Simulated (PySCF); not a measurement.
**Nuclear quadrupole coupling in `O=C=C(C=O)C[SiH3]`**

C4H6O2Si.
Geometry (GFN2-xTB, Å), atoms numbered from 1 in this order:
```
atom  x, y, z in Å
O1    -0.006    3.149   -0.597
C2    -0.275    2.043   -0.380
C3    -0.577    0.796   -0.134
C4    -1.602    0.096   -0.892
O5    -1.891   -1.061   -0.710
C6     0.136    0.015    0.944
Si7    1.339   -1.269    0.191
H8    -2.115    0.708   -1.653
H9     0.663    0.698    1.610
H10   -0.626   -0.499    1.530
H11    0.656   -2.138   -0.756
H12    2.400   -0.515   -0.487
H13    1.893   -2.023    1.316
```

Field gradients from the PBE0/pcSseg-1 density (PySCF, non-relativistic), principal values in atomic units, ordered |Vxx| ≤ |Vyy| ≤ |Vzz|:

```tsv
atom	Vxx	Vyy	Vzz
O1	0.2577	0.7131	-0.9708
O5	0.5796	1.2689	-1.8485
```

Question: Find the asymmetry η = (Vxx − Vyy)/Vzz and the couplings χ = eQV/h (234.96 MHz × Q in barn × V in au), with Q(17O) = −0.0256 b.

Answer: 
| atom | environment | nucleus | η | χzz (MHz) | χxx (MHz) | χyy (MHz) |
| --- | --- | --- | --- | --- | --- | --- |
| O1 | oxygen bonded to C | 17O | 0.47 | 5.84 | -1.55 | -4.29 |
| O5 | aldehyde oxygen | 17O | 0.37 | 11.12 | -3.49 | -7.63 |

The tensor is traceless: Vxx + Vyy + Vzz = 0.

Question: What is Vzz at O5 in SI units (1 au = 9.71736 × 10²¹ V/m²)?

Answer: -1.8485 au = -17.963 × 10²¹ V/m².

Were the hydrogens deuterons (Q(2H) = 0.00286 b), χzz would run from 108 kHz (H12) to 210 kHz (H9).

One conformer (not necessarily the lowest) at the GFN2-xTB geometry, without solvent, vibrations or thermal averaging. GFN2-xTB bond lengths can be off by several hundredths of an ångström, more for odd bonds, and the gradients follow them. The small basis limits the accuracy of the gradients.

Timing: the PBE0/pcSseg-1 NMR shielding run behind this (13 atoms in its input) took 18 s on one thread of Arm Neoverse V2, with a peak memory of 0.72 GiB. The host was shared with other jobs, which can slow a run.
